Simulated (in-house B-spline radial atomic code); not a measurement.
**Am: [Rn] 5f7 7s2**

Computed with an all-electron radial atomic-structure program (B-spline basis): Dirac-Kohn-Sham HSE06, spherical fractional occupations, Fermi nucleus of rms radius 5.9048 fm.

Z_r = [3n² - l(l+1)]/(2<r>); Z_e = n√(-2ε); the last column is Slater's effective charge. Values are occupation-weighted means over j. An effective charge above Z reflects the relativistic contraction of the inner shells.

```csv
shell,electrons,ε (eV),<r> (bohr),Z_r,Z_e,Slater
1s,2,-125290,0.01302,115.23,95.96,94.70
2s,2,-23737,0.05379,111.55,83.54,90.85
2p,6,-19932,0.05044,99.13,76.55,90.85
3s,2,-6075.6,0.1402,96.30,63.40,83.75
3p,6,-5004.7,0.1441,86.73,57.54,83.75
3d,10,-3939.3,0.1329,79.00,51.05,73.85
4s,2,-1588.5,0.3038,79.00,43.22,67.25
4p,6,-1231.9,0.3261,70.54,38.06,67.25
4d,10,-835.98,0.3404,61.69,31.35,55.85
4f,14,-448.86,0.3342,53.87,22.97,44.45
5s,2,-360.51,0.6282,59.70,25.74,37.35
5p,6,-246.29,0.7031,51.91,21.27,37.35
5d,10,-115.58,0.8262,41.76,14.57,23.85
6s,2,-53.417,1.393,38.77,11.89,11.30
6p,6,-25.56,1.733,30.59,8.22,11.30
7s,2,-4.1524,4.085,17.99,3.87,2.85
5f,7,-2.3941,1.388,22.69,2.10,14.90
```

The least bound orbital is 5f7/2 at -1.902 eV, while the most diffuse is 7s1/2 (<r> = 4.085 bohr against 1.419 bohr): energy order and size order differ.

Spin-orbit splittings of the orbital energies (j = l + 1/2 above j = l - 1/2 when positive): 2p 4495 eV, 3p 1047 eV, 3d 208.2 eV, 4p 278.2 eV, 4d 50.73 eV, 4f 13.55 eV, 5p 68.19 eV, 5d 10.25 eV, 6p 10.94 eV, 5f 1.149 eV.

For the 1s electron the small component carries 13.7 % of the norm, the zero-frequency Breit interaction raises the level by 572.3 eV, self-energy by 399.8 eV, and vacuum polarisation lowers it by 104.5 eV.

Caution: exact exchange at fractional occupations of open shells leaves self-interaction of up to several eV.

Time and hardware: the calculation behind this needed 13 s (wall time) on one thread (processor not recorded).
